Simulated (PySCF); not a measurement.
Redox energetics: `CCSCC(C)=O` (C5H10OS)

Parent: `CCSCC(C)=O` (C5H10OS). Atom numbers as in the mapped SMILES `[CH3:1][CH2:2][S:3][CH2:4][C:5]([CH3:6])=[O:7]`.

Level of theory: ωB97X-D3(BJ)/ma-def2-TZVP single points in PySCF, grid level 2; every species was optimised with PBE0-D3(BJ)/ma-def2-SVP. The prefix ma- adds one diffuse s and one diffuse p function on all atoms but H. Zero-point and thermal terms (298.15 K, 1 bar) come from unscaled GFN2-xTB harmonic frequencies, with soft modes damped to free rotors in the entropy. These were taken at the GFN2-xTB minima.

Frontier levels of the parent: HOMO -8.99 eV, LUMO 1.04 eV.

Oxidation to the radical cation:
- Vertical ionisation energy (electronic): 8.81 eV
- Adiabatic ionisation energy (with zero-point energy): 8.51 eV
- Adiabatic, electronic part: 8.56 eV
- Vertical gap at the product's structure: 8.29 eV
- Inner reorganisation energy (four-point): 518 meV
- Relaxation of product / of parent: 248 / 270 meV
- ⟨S²⟩ of the product: 0.756
- Largest spin populations: S3 0.77, O7 0.09
- Largest changes of atomic charge: S3 0.58, O7 0.10
- Distances that move most (Å): C4–C5 1.512 → 1.587; S3–C4 1.820 → 1.759; C2–S3 1.818 → 1.791; C5–O7 1.211 → 1.192
- Potential in dichloromethane: 6.54 V absolute, 1.84 V against Fc+/Fc computed at 4.70 V (solvation -23 → -212 kJ/mol)

Vertical electron affinity to the radical anion: -0.90 eV. The product does not keep its bonds on relaxation, so no adiabatic value is given. The value is negative, so the extra electron is not bound, and the number hangs on the basis.

Solvents are IEF-PCM continua (electrostatics only, gas-phase structures); absolute potentials refer to an electron at rest in vacuum. Fc+/Fc in dichloromethane, 4.70 V, is ωB97X-D3(BJ)/ma-def2-TZVP on PBE0-D3(BJ)/def2-SVP structures with GFN2-xTB thermal terms. Benchmark calculations put it near 5.0 V in acetonitrile and DMSO, so it is about 0.3 V low, and the value against it can read up to that much too high.

Measured values (NIST Chemistry WebBook, evaluated or the median of agreeing entries): vertical ionisation energy 8.72 eV (computed 8.81, difference 0.09).

Run with `OMP_NUM_THREADS=1 python redox_run.py task.json out` on 1 thread of Arm Neoverse V2, a shared host. Structures, frequencies and single points: 18 min of wall time.
